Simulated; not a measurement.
The numbers below are computed, except where a source is named.
Cf15+, 83 electrons, occupied as [Hg] 5f3.

Level of theory: scalar-relativistic Kohn-Sham, SCAN, spin-polarised, spherical densities, finite nucleus; open shells are filled with parallel spins first (spin-orbit coupling, left out, can overturn this in heavy ions); meta-GGA in the generalised Kohn-Sham scheme; Fermi nuclear charge, rms radius 5.84 fm (estimated from 0.836 A^(1/3) + 0.57 fm) (a radial shooting solver on a logarithmic mesh with Libxc functionals).

Energy parts (Ry):
| part | energy |
|---|---|
| total | -65707.5837 |
| kinetic | 79463.0822 |
| electron-nucleus | -166581.9762 |
| Hartree | 22451.7827 |
| exchange-correlation | -1040.4723 |

Orbitals (lengths in bohr, moments of r in powers of bohr; <r^-3> diverges for s and p1/2; r(90%) holds 90 % of the orbital's charge):
orbital,occ.,eigenvalue (Ry),r(90%),<r^-3>
1s down,1,-9989.524,0.0231,-
1s up,1,-9989.523,0.0231,-
2s up,1,-1934.508,0.0815,-
2s down,1,-1934.505,0.0815,-
2p up,3,-1572.970,0.0809,62490
2p down,3,-1572.968,0.0809,62500
3s up,1,-515.1906,0.197,-
3s down,1,-515.1496,0.197,-
3p up,3,-415.9555,0.210,15560
3p down,3,-415.9081,0.210,15560
3d up,5,-337.7793,0.198,1621
3d down,5,-337.7365,0.198,1621
4s up,1,-151.9891,0.412,-
4s down,1,-151.9579,0.412,-
4p up,3,-119.5213,0.452,4242
4p down,3,-119.4927,0.452,4242
4d up,5,-89.59481,0.478,409.2
4d down,5,-89.55816,0.478,409.2
4f up,7,-59.09945,0.483,93.88
4f down,7,-59.04001,0.483,93.89
5s up,1,-50.38720,0.823,-
5s down,1,-50.22870,0.822,-
5p up,3,-39.91717,0.926,1102
5p down,3,-39.71595,0.925,1109
5d up,5,-29.43112,1.06,94.51
5d down,5,-29.18472,1.06,95.18
6s up,1,-21.88043,1.55,-
6s down,1,-21.65914,1.56,-
5f up,3,-19.24092,1.30,16.21

The highest occupied level is 5f up at -261.79 eV. For comparison, the ionisation energy in NIST's Atomic Spectra Database is 286 eV (theoretical). In exact Kohn-Sham theory the highest level is minus the ionisation energy, but local and semilocal functionals leave it too shallow, through self-interaction and a potential that decays too fast; potentials with the right tail come closer. Spin moment in Bohr magnetons: 3. The electron density at the nucleus is 1.149e+07 e/bohr^3 (large components only). The spin density at the nucleus is -19.18 e/bohr^3 (1s 0.22, 2s -4.79, 3s -22.73, 4s 20.27, 5s -61.21, 6s 49.06).

Empty levels of this run are not shown, since the potential may be unsettled where no density lies.

The run behind this took 0.28 s of wall time on one thread (processor not recorded).
